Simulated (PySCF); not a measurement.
Precursor series Hf CH3-H. All species are isolated molecules in the gas phase. One relaxed conformer stands for each flexible species; it need not be the lowest.

The HOMO–LUMO gap from two functionals at the same geometries (r2SCAN-D4/def2-SVP), both in PySCF: PBE-D3(BJ)/def2-TZVP and TPSSh-D3(BJ)/def2-TZVP. 

```csv
species,PBE-D3(BJ)/def2-TZVP (eV),TPSSh-D3(BJ)/def2-TZVP (eV)
1 of 4 CH3 replaced by H ([Hf(CH3)3(H)]),4.59,5.75
2 of 4 CH3 replaced by H ([Hf(CH3)2(H)2]),4.33,5.49
4 of 4 CH3 replaced by H ([Hf(H)4]),4.05,5.42
```

Over these rows, drawn at random from the members with no instability flagged (it was tested for open shells, ions and some series alone), PBE minus TPSSh-D3(BJ): mean -1.23 eV, from -1.37 eV to -1.15 eV.
